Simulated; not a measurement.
input.yaml

```yaml
crystal:
  periodic: [false, false, false]
  atoms:
    - { symbol: C, position_ang: [-0.3486, 1.0146, -0.2046] }
    - { symbol: O, position_ang: [-0.1009, 0.3029, 1.0006] }
    - { symbol: Si, position_ang: [0.3491, -1.0938, 0.2327] }
    - { symbol: S, position_ang: [-0.9049, -0.3903, -1.1687] }
    - { symbol: H, position_ang: [0.4838, 1.5741, -0.6402] }
    - { symbol: H, position_ang: [-0.42191, 0.90658, 1.71658] }
    - { symbol: H, position_ang: [1.8136, -0.9998, -0.2089] }
    - { symbol: H, position_ang: [-0.0244, -2.2892, 0.9654] }
basis:
  gaussian: { orbitals: def2-SVP }
hamiltonian:
  xc: hf
relax:
  f_tol: 0.02
  max_steps: 50
```

Run as:

```bash
$ dft run input.yaml --threads 1 --pin off --max-ram 2048MiB --backend cpu --events-out ev --progress --plain --runs-dir out
```

Hardware: 1 thread of Intel(R) Xeon(R) Platinum 8488C (Sapphire Rapids) (shared host).

Roughly how long does this run take, and how much memory?

71 s, with a peak of 0.18 GiB, for 21 ionic steps.
